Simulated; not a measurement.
## Molecular dynamics of ClH₅N₂Si

Input:

```yaml
crystal:
  periodic: [false, false, false]
  atoms:
    - { symbol: Si, position_ang: [0.03491, 0.040887, -0.07212] }
    - { symbol: H, position_ang: [0.045426, -0.254599, 1.387754] }
    - { symbol: "N", position_ang: [1.676942, 0.139557, -0.53664] }
    - { symbol: H, position_ang: [2.371424, -0.446716, -0.088323] }
    - { symbol: H, position_ang: [1.92136, 0.343347, -1.49961] }
    - { symbol: "N", position_ang: [-0.751757, 1.451206, -0.640366] }
    - { symbol: H, position_ang: [-1.748062, 1.451433, -0.819849] }
    - { symbol: H, position_ang: [-0.396638, 2.371364, -0.409123] }
    - { symbol: Cl, position_ang: [-1.079706, -1.51368, -0.913723] }
basis:
  gaussian: { orbitals: def2-SVP }
hamiltonian:
  xc: pbe0
  dispersion: d4
md:
  timestep: 0.5
  n_steps: 300
  ensemble: nve
  temperature: 1000.0
  initial_velocities: maxwell_boltzmann
  seed: 541083
```

Command:

```bash
$ dft run input.yaml --threads 1 --pin off --max-ram 2048MiB --backend cpu --events-out ev --progress --plain --runs-dir out
```

It starts from a relaxed structure.

Output, in part (step lines, the closing report, with atoms numbered from 0):

```
md step     0: t =     0.00 fs  T =  1000.0 K  F+E_penalty+E_count = -23445.40943282 eV  E_kin = 0.904820 eV  conserved = -23444.50461283 eV  (26 SCF iters)
[... lines left out ...]
Total energy: -23444.84410843 eV, -861.5821294987 hartree
Atom 0 at    -0.005841     0.098370     0.020361 Å, force    -0.703853     1.206755    -1.932683 eV/Å
Atom 1 at    -0.140355     0.080996     1.507231 Å, force    -0.153864    -0.351792    -0.184699 eV/Å
Atom 2 at     1.604279    -0.029263    -0.601454 Å, force    -0.932987    -1.149237     0.929225 eV/Å
Atom 3 at     2.083562     0.724498    -1.013477 Å, force     0.558737     1.266071    -0.521093 eV/Å
Atom 4 at     2.160427    -0.883290    -0.619990 Å, force    -0.403258     0.178105     0.022568 eV/Å
Atom 5 at    -0.726259     1.711709    -0.523082 Å, force     1.565191    -2.776283     0.533755 eV/Å
Atom 6 at    -1.420449     2.097733     0.118446 Å, force    -0.092418    -0.106363    -0.609153 eV/Å
Atom 7 at    -0.969432     1.639001    -1.519110 Å, force    -0.394864     0.496657     0.632696 eV/Å
Atom 8 at    -1.015144    -1.600966    -1.004943 Å, force     0.557316     1.236088     1.129384 eV/Å
Dipole moment:     0.232971     0.320582     0.066791 e Å
```

The steps, from the saved trajectory:

```tsv
time (fs)	T (K)	potential energy less start (eV)	conserved less start (meV/atom)
0	1000	0.000	0.00
5	622	0.344	0.18
10	462	0.488	0.19
15	391	0.552	0.18
20	504	0.451	0.18
25	320	0.618	0.31
30	509	0.446	0.16
35	520	0.436	0.20
40	498	0.456	0.23
45	618	0.347	0.06
50	330	0.608	0.15
55	393	0.550	0.15
60	457	0.493	0.16
65	686	0.285	0.12
70	395	0.551	0.33
75	601	0.362	0.11
80	334	0.605	0.22
85	360	0.581	0.21
90	398	0.546	0.11
95	425	0.521	0.12
100	542	0.417	0.20
105	662	0.307	0.14
110	658	0.310	0.13
115	297	0.639	0.32
120	590	0.372	0.11
125	480	0.472	0.21
130	561	0.399	0.19
135	625	0.340	0.11
140	717	0.257	0.08
145	411	0.535	0.24
150	377	0.565	0.15
```

The run went to its last step. The conserved energy stayed within 0.39 meV per atom of its start (net change 0.15 meV per atom), so the integration is sound. Over the second half the temperature averaged 0.49 of the 1000 K drawn at the start: a run that starts near a minimum puts about half its kinetic energy into the potential. A run of 0.15 ps of so small a system gives no equilibrium averages.

The same pairs are bonded in the first frame and the last. Pairs count as bonded within 1.25 times the sum of covalent radii (0.12 Å more for H–H).

Last frame:

```xyz
9
Properties=species:S:1:pos:R:3
Si -0.006 0.098 0.020
H -0.140 0.081 1.507
N 1.604 -0.029 -0.602
H 2.084 0.725 -1.014
H 2.160 -0.883 -0.620
N -0.726 1.712 -0.523
H -1.420 2.098 0.118
H -0.969 1.639 -1.519
Cl -1.015 -1.601 -1.005
```

Run time: 13 min on 1 thread of Arm Neoverse V2 (shared host), peak memory 0.17 GiB.
